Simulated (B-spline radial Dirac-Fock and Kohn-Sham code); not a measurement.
Ionisation of each subshell: Cd²⁺

System: cadmium as Cd²⁺, 1s2 2s2 2p6 3s2 3p6 3d10 4s2 4p6 4d10, inside a Watson sphere of charge -2 and radius 2.7 Å (a model of the Madelung potential; inside it an electron's potential energy is raised by 10.7 eV); nuclear rms radius 4.6087 fm (A = 114).

The run's input, task.json:

```json
{"items": [{
  "Z": 48,
  "q": 2,
  "cfg": [[1, 0, 2], [2, 0, 2], [2, 1, 6], [3, 0, 2], [3, 1, 6], [3, 2, 10], [4, 0, 2], [4, 1, 6], [4, 2, 10]],
  "A": 114,
  "rrms": 4.6087,
  "watson": [-2, 2.7],
  "do": ["binding"]
}]}
```

Run with: `python xray_run.py task.json out`

Model: Dirac-Fock energy differences between relaxed states, corrected for Breit and QED terms. Program: a radial finite-basis atomic code. No correlation. Energies are counted from the vacuum level.

All terms are in eV, carry their sign (relaxation lowers the binding energy) and add up to the binding energy; ⟨r⟩ is the mean radius of the orbital in the initial state.

```csv
subshell,−ε (Koopmans),relaxation,Breit,self-energy,vacuum polarisation,binding energy,⟨r⟩ (bohr)
K (1s),26875.3,-63.67,-55.78,-32.34,4.14,26727.6,0.030
L1 (2s),4084.0,-33.91,-5.04,-3.90,0.46,4041.7,0.131
L2 (2p1/2),3790.7,-37.20,-8.56,0.30,-0.02,3745.2,0.111
L3 (2p3/2),3597.3,-36.14,-5.65,-0.07,-0.03,3555.4,0.116
M1 (3s),805.5,-14.04,-0.68,-0.77,0.09,?,0.356
M2 (3p1/2),686.8,-14.44,-1.25,0.05,0.00,671.1,0.348
M3 (3p3/2),651.2,-14.01,-0.72,-0.01,-0.01,636.4,0.359
M4 (3d3/2),443.2,-15.30,-0.34,0.07,-0.01,427.6,0.332
M5 (3d5/2),436.0,-15.12,-0.12,0.05,-0.01,420.8,0.335
N1 (4s),136.8,-3.75,-0.10,-0.14,0.02,132.9,0.887
N2 (4p1/2),96.88,-3.31,-0.17,0.01,0.00,93.41,0.947
N3 (4p3/2),90.78,-3.08,-0.08,0.00,0.00,87.61,0.975
N4 (4d3/2),27.88,-2.03,-0.01,0.01,0.00,25.85,1.230
N5 (4d5/2),27.08,-1.95,0.02,0.00,0.00,25.15,1.247
```

Q: Which binding energy belongs in the row of M1 (3s)?

A: 790.1 eV, the sum of the terms in that row (to rounding).

For the deepest level, K (1s), the Breit terms make up -0.209 % of the binding energy, QED -0.106 % and orbital relaxation -0.238 %.

Spin-orbit splittings: 2p 189.8 eV, 3p 34.72 eV, 3d 6.76 eV, 4p 5.79 eV, 4d 0.70 eV.

Values without a named source are computed, but for edge energies of neutral atoms, which are taken from tables.
